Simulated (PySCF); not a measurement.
H$_{6}$BP, triplet, at the geometry of the source list (a higher spin typed on purpose: for a closed-shell molecule this is an excited state); PySCF with PBE0/6-31+G*, TDA.

Here is a job for PySCF.
```python
from pyscf import gto, scf, dft, tdscf

mol = gto.Mole()
mol.atom = '''
    B     0.366000    0.855800    0.595200
    H     1.499000    0.594000    0.854200
    H     0.247700    1.793400   -0.131500
    H    -0.351700    0.886500    1.546800
    P    -0.259700   -0.623800   -0.429600
    H     0.342300   -0.962100   -1.634700
    H    -1.566100   -0.638600   -0.901000
    H    -0.277300   -1.905200    0.100500
'''
mol.basis = '6-31+g*'
mol.charge = 0
mol.spin = 2
mol.verbose = 4
mol.build()

mf = dft.UKS(mol)
mf.xc = 'pbe0'
mf.kernel()
td = mf.TDA()
td.nstates = 5
td.kernel()
td.analyze()
```

The log (banner, timings and long lists left out):

```
PySCF version 2.14.0

[INPUT] verbose = 4
[INPUT] num. atoms = 8
[INPUT] num. electrons = 26
[INPUT] charge = 0
[INPUT] spin (= nelec alpha-beta = 2S) = 2
[INPUT] symmetry False subgroup None
[INPUT] Mole.unit = angstrom
[INPUT] Symbol           X                Y                Z      unit          X                Y                Z       unit  Magmom
[INPUT]  1 B      0.366000000000   0.855800000000   0.595200000000 AA    0.691639761591   1.617227617403   1.124764989341 Bohr   0.0
[INPUT]  2 H      1.499000000000   0.594000000000   0.854200000000 AA    2.832699460723   1.122497317992   1.614204055603 Bohr   0.0
[INPUT]  3 H      0.247700000000   1.793400000000  -0.131500000000 AA    0.468085161055   3.389034831795  -0.248498985380 Bohr   0.0
[INPUT]  4 H     -0.351700000000   0.886500000000   1.546800000000 AA   -0.664616678010   1.675242209427   2.923028369477 Bohr   0.0
[INPUT]  5 P     -0.259700000000  -0.623800000000  -0.429600000000 AA   -0.490761874550  -1.178811156504  -0.811826343113 Bohr   0.0
[INPUT]  6 H      0.342300000000  -0.962100000000  -1.634700000000 AA    0.646853252439  -1.818105504444  -3.089135295827 Bohr   0.0
[INPUT]  7 H     -1.566100000000  -0.638600000000  -0.901000000000 AA   -2.959500083681  -1.206779103147  -1.702643238233 Bohr   0.0
[INPUT]  8 H     -0.277300000000  -1.905200000000   0.100500000000 AA   -0.524021054342  -3.600306212521   0.189917475519 Bohr   0.0

nuclear repulsion = 59.96209825751
number of shells = 30
number of NR pGTOs = 110
number of NR cGTOs = 52
basis = 6-31+g*
ecp = {}

******** <class 'pyscf.dft.uks.UKS'> ********
method = UKS
initial guess = minao
damping factor = 0
level_shift factor = 0
DIIS = <class 'pyscf.scf.diis.CDIIS'>
diis_start_cycle = 1
diis_space = 8
diis_damp = 0
SCF conv_tol = 1e-09
SCF conv_tol_grad = None
SCF max_cycles = 50
direct_scf = True
direct_scf_tol = 1e-13
number electrons alpha = 14  beta = 12
XC library pyscf.dft.libxc version 7.1.2
    S. Lehtola, C. Steigemann, M. J. T. Oliveira, and M. A. L. Marques,  SoftwareX 7, 1–5 (2018)
XC functionals = pbe0
    C. Adamo and V. Barone,  J. Chem. Phys. 110, 6158 (1999)
    M. Ernzerhof and G. E. Scuseria,  J. Chem. Phys. 110, 5029 (1999)
radial grids:
    Treutler-Ahlrichs [JCP 102, 346 (1995); DOI:10.1063/1.469408] (M4) radial grids

becke partition: Becke, JCP 88, 2547 (1988); DOI:10.1063/1.454033
pruning grids: <function nwchem_prune>
grids dens level: 3
symmetrized grids: False
atomic radii adjust function: <function treutler_atomic_radii_adjust>
small_rho_cutoff = 0
Set gradient conv threshold to 3.16228e-05
tot grids = 92080
init E= -369.50704108071

cycle= 1 E= -369.277658016519  delta_E= 0.229  |g|= 0.142  |ddm|= 9.17

cycle= 2 E= -369.278005805437  delta_E= -0.000348  |g|= 0.156  |ddm|= 4.89

cycle= 3 E= -369.297655576724  delta_E= -0.0196  |g|= 0.0197  |ddm|= 1.57

cycle= 4 E= -369.298364606713  delta_E= -0.000709  |g|= 0.0144  |ddm|= 0.27

cycle= 5 E= -369.298708269612  delta_E= -0.000344  |g|= 0.00559  |ddm|= 0.147

cycle= 6 E= -369.298859801536  delta_E= -0.000152  |g|= 0.00401  |ddm|= 0.143

cycle= 7 E= -369.298944739832  delta_E= -8.49e-05  |g|= 0.00333  |ddm|= 0.0729

cycle= 8 E= -369.299073835453  delta_E= -0.000129  |g|= 0.00284  |ddm|= 0.143

cycle= 9 E= -369.299210729722  delta_E= -0.000137  |g|= 0.00206  |ddm|= 0.214

cycle= 10 E= -369.299267743954  delta_E= -5.7e-05  |g|= 0.00111  |ddm|= 0.145

cycle= 11 E= -369.299293256538  delta_E= -2.55e-05  |g|= 0.000941  |ddm|= 0.0892

cycle= 12 E= -369.299313441341  delta_E= -2.02e-05  |g|= 0.000742  |ddm|= 0.0735

cycle= 13 E= -369.299336363483  delta_E= -2.29e-05  |g|= 0.000675  |ddm|= 0.113

cycle= 14 E= -369.299355334859  delta_E= -1.9e-05  |g|= 0.00061  |ddm|= 0.139

cycle= 15 E= -369.299369896818  delta_E= -1.46e-05  |g|= 0.000604  |ddm|= 0.12

cycle= 16 E= -369.299385858165  delta_E= -1.6e-05  |g|= 0.00061  |ddm|= 0.139

cycle= 17 E= -369.299404473591  delta_E= -1.86e-05  |g|= 0.000546  |ddm|= 0.171

cycle= 18 E= -369.299414190458  delta_E= -9.72e-06  |g|= 0.000369  |ddm|= 0.11

cycle= 19 E= -369.299432035531  delta_E= -1.78e-05  |g|= 0.000483  |ddm|= 0.291

cycle= 20 E= -369.299434099182  delta_E= -2.06e-06  |g|= 0.000432  |ddm|= 0.0499

cycle= 21 E= -369.299437598154  delta_E= -3.5e-06  |g|= 0.000239  |ddm|= 0.118

cycle= 22 E= -369.299438491904  delta_E= -8.94e-07  |g|= 0.000109  |ddm|= 0.0439

cycle= 23 E= -369.299439100623  delta_E= -6.09e-07  |g|= 8.57e-05  |ddm|= 0.0591

cycle= 24 E= -369.299439381309  delta_E= -2.81e-07  |g|= 0.000121  |ddm|= 0.024

cycle= 25 E= -369.299439363666  delta_E= 1.76e-08  |g|= 6.73e-05  |ddm|= 0.0173

cycle= 26 E= -369.299439553536  delta_E= -1.9e-07  |g|= 6.79e-05  |ddm|= 0.0194

cycle= 27 E= -369.299439583026  delta_E= -2.95e-08  |g|= 4.32e-05  |ddm|= 0.0104

cycle= 28 E= -369.299439697872  delta_E= -1.15e-07  |g|= 2.82e-05  |ddm|= 0.0175

cycle= 29 E= -369.299439738225  delta_E= -4.04e-08  |g|= 1.71e-05  |ddm|= 0.0135

cycle= 30 E= -369.299439746103  delta_E= -7.88e-09  |g|= 8.94e-06  |ddm|= 0.00384

cycle= 31 E= -369.299439747301  delta_E= -1.2e-09  |g|= 7.44e-06  |ddm|= 0.00116

cycle= 32 E= -369.299439748383  delta_E= -1.08e-09  |g|= 4.21e-06  |ddm|= 0.00113

cycle= 33 E= -369.29943974886  delta_E= -4.77e-10  |g|= 2.61e-06  |ddm|= 0.00241

Extra cycle  E= -369.299439748899  delta_E= -3.83e-11  |g|= 1.75e-06  |ddm|= 8.97e-05
converged SCF energy = -369.299439748899  <S^2> = 2.0051819  2S+1 = 3.0034526

******** <class 'pyscf.tdscf.uks.TDA'> for <class 'pyscf.dft.uks.UKS'> ********
nstates = 5
deg_eia_thresh = 1.000e-03
wfnsym = None
conv_tol = 1e-05
eigh lindep = 1e-12
eigh level_shift = 0
eigh max_cycle = 100

Excitation energies (eV)
[0.24011229 0.29337457 0.46005396 0.5492259  0.55276647]

** Excitation energies and oscillator strengths **
Excited State   1:      0.24011 eV   5163.59 nm  f=0.0020
      14a ->   15a     -0.70819
      14a ->   16a      0.53503
      14a ->   18a      0.15865
      11b ->   13b      0.42140
Excited State   2:      0.29337 eV   4226.14 nm  f=0.0025
      14a ->   17a      0.78492
      14a ->   19a      0.18090
      12b ->   13b      0.58353
Excited State   3:      0.46005 eV   2694.99 nm  f=0.0007
      14a ->   15a     -0.11326
      14a ->   16a     -0.69570
      11b ->   13b      0.68992
Excited State   4:      0.54923 eV   2257.44 nm  f=0.0008
      14a ->   15a     -0.25365
      14a ->   16a     -0.17490
      14a ->   17a      0.51743
       9b ->   13b     -0.11623
      11b ->   13b     -0.29935
      12b ->   13b     -0.71974
Excited State   5:      0.55277 eV   2242.98 nm  f=0.0042
      14a ->   15a      0.62328
      14a ->   16a      0.41171
      14a ->   17a      0.27268
      11b ->   13b      0.49020
      12b ->   13b     -0.32215

** Transition electric dipole moments (AU) **
state          X           Y           Z        Dip. S.      Osc.
  1        -0.5622      0.0643     -0.1559      0.3445      0.0020
  2         0.1791      0.2857     -0.4826      0.3467      0.0025
  3         0.1322      0.1626      0.1222      0.0588      0.0007
  4         0.1221      0.1912      0.0667      0.0559      0.0008
  5        -0.2173     -0.3797     -0.3402      0.3071      0.0042

** Transition velocity dipole moments (imaginary part, AU) **
state          X           Y           Z        Dip. S.      Osc.
  1         0.0389     -0.0124      0.0053      0.0017      0.1278
  2        -0.0192     -0.0289      0.0517      0.0039      0.2400
  3         0.0199     -0.0058      0.0026      0.0004      0.0172
  4         0.0032      0.0158     -0.0442      0.0022      0.0731
  5         0.0271      0.0207      0.0011      0.0012      0.0382

** Transition magnetic dipole moments (imaginary part, AU) **
state          X           Y           Z
  1         0.0391      0.0419     -0.0612
  2        -0.6109     -0.0498     -0.2228
  3         0.2079      0.3131     -0.5544
  4         0.3668      0.1903      0.4397
  5         0.2624      0.2657     -0.1836
```
